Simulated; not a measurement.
`BN(C)[SiH2]F` + `C=N` → `BN=C` + `CN[SiH2]F`  (ligand exchange at a B–N bond)

Gas-phase electronic energies from the program, PBE0-D4/def2-TZVP geometries. CCSD(T)/CBS is the MP2 limit (def2-TZVPP, def2-QZVPP) plus CCSD(T) − MP2 in def2-TZVPP, frozen cores. This one scheme is used for every species. Functionals use def2-TZVPP. B3LYP here is the variant with VWN-RPA as its local correlation; programs differ in this. One conformer a species, not always the lowest.

`BN(C)[SiH2]F`:

Z-matrix (Å, degrees):
```
C
N 1 1.462
H 1 1.094 2 111.0
H 1 1.090 2 109.6 3 119.9
H 1 1.093 2 111.0 3 -120.2
Si 2 1.733 1 117.0 3 56.0
B 2 1.399 1 121.9 3 -123.6
F 6 1.599 2 109.4 1 64.4
H 6 1.482 2 109.4 1 -51.0
H 6 1.474 2 109.7 1 -176.2
H 7 1.197 2 119.1 1 -179.1
H 7 1.198 2 119.4 1 1.2
```

`C=N`:

Cartesian coordinates in Å:
```
C -0.170 -0.244 -0.252
N 0.467 0.805 0.033
H -0.512 -0.988 0.477
H -0.411 -0.446 -1.298
H 0.626 0.874 1.039
```

`BN=C`:

Cartesian coordinates in Å:
```
B -0.502 -0.930 0.762
N 0.019 0.035 -0.028
C 0.497 0.920 -0.754
H -0.666 -2.022 0.301
H -0.780 -0.657 1.893
H 1.576 1.085 -0.816
H -0.143 1.569 -1.358
```

`CN[SiH2]F`:

Cartesian coordinates in Å:
```
C -0.576 -0.850 0.964
N 0.496 -0.077 0.372
Si 0.359 0.904 -1.001
F 0.308 0.107 -2.395
H -0.560 -1.903 0.662
H -0.538 -0.805 2.056
H -1.538 -0.434 0.655
H 1.416 -0.349 0.682
H 1.558 1.769 -1.066
H -0.925 1.637 -0.929
```

```csv
level,ΔE (kcal/mol),difference from CCSD(T)/CBS
PBE-D4,-0.7,-5.6
r2SCAN-D4,0.4,-4.5
PBE0-D4,1.3,-3.6
B3LYP-D4,1.1,-3.8
ωB97M-V,3.5,-1.4
B3LYP,-0.1,-5.0
HF/def2-TZVPP,5.3,0.4
HF/CBS(def2),5.2,0.3
MP2/CBS(def2),4.9,0.0
CCSD/CBS(def2),4.9,0.0
CCSD(T)/CBS,4.9,0
```

Largest T1 diagnostic among the species: 0.016.

From PBE to PBE0 (25 % exact exchange), in def2-TZVPP and without D4, ΔE moves by +2.1 kcal/mol. The D4 term adds +1.3 kcal/mol with B3LYP and +0.7 kcal/mol with PBE0; it sums over pairs of atoms, weighted by their polarisabilities, and B3LYP, whose exchange is more repulsive, gets the larger term.

CCSD(T)/CBS has its own doubt, a few kJ/mol and more with outer-core shells, so smaller differences from it don't rank the levels.

Wall times of runs on species here (5 to 12 atoms): PBE-D4/def2-TZVPP single point (4 runs), 1.2 to 3.2 s each on 2 to 4 threads; B3LYP-D4/def2-TZVPP single point (4 runs), 0.95 to 7 s each on 2 to 4 threads; B97M-V/def2-TZVPP single point (3 runs), 3.2 to 9 s each on 2 threads; CCSD(T)/def2-TZVPP single point (4 runs), 2.5 s to 2.9 min each on 2 to 4 threads, plus one NVIDIA H100 GPU for one of the runs; PBE0-D4/def2-TZVP relaxation (4 runs), 8 to 42 s each on 2 to 4 threads; PBE0-D4/def2-TZVP vibrational analysis (3 runs), 11 s to 3.2 min each on 2 threads. They ran on AMD EPYC 7R13 or Arm Neoverse V1 (where recorded). Some hosts and some GPUs were shared, and the program was a development build.
